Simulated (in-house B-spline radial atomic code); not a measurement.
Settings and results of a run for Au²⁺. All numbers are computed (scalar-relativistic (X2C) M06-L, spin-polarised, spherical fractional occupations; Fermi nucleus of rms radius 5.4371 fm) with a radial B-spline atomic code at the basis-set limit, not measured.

Command:
```bash
python run_scf.py task.json out
```
Settings (nuclear radius in fm, mass in u):
```
Z                79
configuration    [Xe] 4f14 5d9
hamiltonian      x2c
method           m06l
spin_polarised   True
nucleus          fermi
rms_radius       5.4371
atomic_mass      196.96657
speed_of_light   137.035999084
```

Output (hartree, bohr):
```
 radial grid: 78 intervals, B-splines of order 8, outer radius 53.7037 bohr

 iter        energy (Eh)    residual
    1      -19012.992619    3.64e-01
    2      -19013.036864    1.11e-02
    3      -19013.038535    3.10e-03
    4      -19013.038622    2.06e-03
    5      -19013.038346    2.82e-03
    6      -19013.038476    1.96e-03
    7      -19013.038624    1.09e-03
    8      -19013.038631    4.27e-04
    9      -19013.038632    7.36e-04
   10      -19013.038634    4.43e-04
   11      -19013.038634    4.35e-04
   12      -19013.038634    4.59e-04
   13      -19013.038635    4.14e-04
   14      -19013.038634    4.17e-04
   15      -19013.038633    4.44e-04
   49      -19013.038640    1.42e-04
   50      -19013.038640    1.22e-04
   51      -19013.038640    1.28e-04
   52      -19013.038640    1.09e-04
   53      -19013.038640    4.15e-05
   54      -19013.038640    8.07e-05
   55      -19013.038640    3.99e-05
   56      -19013.038640    4.45e-05
   57      -19013.038640    1.95e-05
   58      -19013.038640    3.16e-05
   59      -19013.038640    1.96e-05
   60      -19013.038640    4.45e-06
   61      -19013.038640    1.41e-06
   62      -19013.038640    9.83e-07
   63      -19013.038640    2.54e-07

 total energy                    -19013.03864
 kinetic                           21848.3324
 electron-nucleus                 -47854.2231
 Hartree                            7361.5563
 exchange-correlation               -368.7043

 orbital      occ     eigenvalue          <r>       <r^2>       <1/r>       r_max
 1s up      1.000     -2961.3616    0.0160248 0.000362677     106.353    0.009435
 1s down    1.000     -2961.3617    0.0160248 0.000362676     106.353    0.009435
 2s up      1.000      -524.3059    0.0702338  0.00590603     25.0153     0.05996
 2s down    1.000      -524.3017    0.0702336    0.005906     25.0155     0.05996
 2p up      3.000      -455.1308    0.0636207  0.00496637      20.296     0.04919
 2p down    3.000      -455.1276    0.0636205  0.00496633     20.2961     0.04919
 3s up      1.000      -124.9095      0.18299   0.0384542     8.98825      0.1696
 3s down    1.000      -124.9083     0.182989   0.0384535     8.98824      0.1696
 3p up      3.000      -104.6032     0.184088   0.0394193     7.73627      0.1686
 3p down    3.000      -104.6017     0.184086   0.0394184     7.73628      0.1686
 3d up      5.000       -81.9963     0.167715   0.0329458     7.15016      0.1378
 3d down    5.000       -81.9933     0.167716   0.0329458     7.15011      0.1378
 4s up      1.000       -28.0161     0.406606    0.186662     3.73218      0.3834
 4s down    1.000       -28.0137     0.406658    0.186707     3.73147      0.3835
 4p up      3.000       -21.2813      0.43177    0.211961     3.26339      0.4026
 4p down    3.000       -21.2800     0.431828    0.212009     3.26273      0.4026
 4d up      5.000       -12.9234     0.457898    0.242295     2.89333      0.4115
 4d down    5.000       -12.9222     0.457929    0.242294     2.89284      0.4115
 5s up      1.000        -4.8249      0.93495    0.979798     1.47277      0.8547
 5s down    1.000        -4.7896     0.932118    0.974269     1.47937      0.8524
 5p up      3.000        -3.0580      1.07126     1.29509     1.23666      0.9589
 5p down    3.000        -3.0140      1.06961     1.29237     1.24071      0.9554
 4f up      7.000        -3.7994     0.498335     0.30119     2.46276      0.3775
 4f down    7.000        -3.7967     0.497841    0.300317     2.46376      0.3776
 5d up      5.000        -1.0156       1.4775     2.54236    0.881632       1.189
 5d down    4.000        -0.9760      1.49221     2.60116    0.875125       1.191
```


States collapsed into the nucleus by a negative tau potential were left out of the aufbau.

One-electron X2C: radii and densities carry no picture-change correction, so inner-shell <1/r> comes out high (for 1s by about 2 % at Z = 33, 5 % at 54, 10 % at 75, 30 % at 118) and <r> low.

The run behind this took 2 s of wall time on one thread (processor not recorded).
